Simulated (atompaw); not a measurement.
# Sb (Z = 51): variants of one PAW (atompaw) potential

Base potential:

```
Element                 : Sb
Generator               : atompaw 4.2.0.5
Type                    : PAW
Functional              : PBEsol
Relativity              : non-relativistic
Frozen core             : [Kr]
Valence charge          : 15
Reference configuration : 4d10 5s2 5p1 (charge +2)
Partial waves           : 5s (bound): rc 2.35 bohr; 5s channel at 0.8 Ry: rc 2.35 bohr; 5p (bound): rc 2.35 bohr; 5p channel at 0.9 Ry: rc 2.35 bohr; 4d (bound): rc 1.05 bohr; 4d channel at -2.75 Ry: rc 1.05 bohr
Local potential         : troulliermartins scheme with l = 3 at 1 Ry, radius 2.30 bohr
Core correction         : smooth core density matched at 1.90 bohr
Augmentation charge     : besselshape compensation charge, radius 2.15 bohr; PAW radius 2.35 bohr; waves and projectors: custom rrkj vanderbiltortho
```

Cutoffs, loose and tight: the cutoffs (Ry, on a coarse ladder) from which the occupation-weighted sum of valence levels, in a spherical-Bessel basis at the reference potential, stays within 10 and 1 mRy of its value at 400 Ry. They see the waves, projectors and local potential, not the compensation charge or the core. A dash means not determined.

A true bound ghost makes a file unfit for plane-wave use even where its test errors are small: the radial tests pick states by their node count and pass the ghost by.

| change | outcome | cutoff, loose | cutoff, tight | bound ghosts |
| --- | --- | --- | --- | --- |
| base | generated, no UPF (negative core plus compensation charge) | 120 Ry | 230 Ry | s, p |
| augmentation besselshape compensation charge, radius 2.28 bohr; PAW radius 2.35 bohr; waves and projectors: custom rrkj vanderbiltortho | generated | 120 Ry | 230 Ry | s, p |
| local potential troulliermartins scheme with l = 3 at 1 Ry, radius 1.60 bohr | failed: atompaw: The overlap operator has at least one negative eigenvalue! | – | – | – |
| wave 5s channel at 0.8 Ry: rc 2.35 bohr becomes 5s channel at -1.98 Ry: rc 2.35 bohr | failed: atompaw: The overlap operator has at least one negative eigenvalue! | – | – | – |
| core correction smooth core density matched at 1.56 bohr | generated | 120 Ry | 230 Ry | s, p |
| reference 4d10 5s2 5p2 | failed: atompaw: The overlap operator has at least one negative eigenvalue! | – | – | – |
| functional LDA (PW92) | failed: atompaw: The overlap operator has at least one negative eigenvalue! | – | – | – |
| augmentation besselshape compensation charge, radius 2.15 bohr; PAW radius 2.35 bohr; waves and projectors: custom rrkj gramschmidtortho | generated, no UPF (negative core plus compensation charge) | 120 Ry | 230 Ry | s, p |

Question: What comes out with this change to the base: wave 4d (bound): rc 1.05 bohr becomes 4d (bound): rc 1.62 bohr?

Answer: outcome: generated; cutoff, loose: 45 Ry; cutoff, tight: 90 Ry; bound ghosts: s, p.

Time and hardware: 9 timed runs behind this (4 unconverged or failed) lasted 0.2 to 0.66 s of wall time each (median 0.44 s), on one thread (processor not recorded).
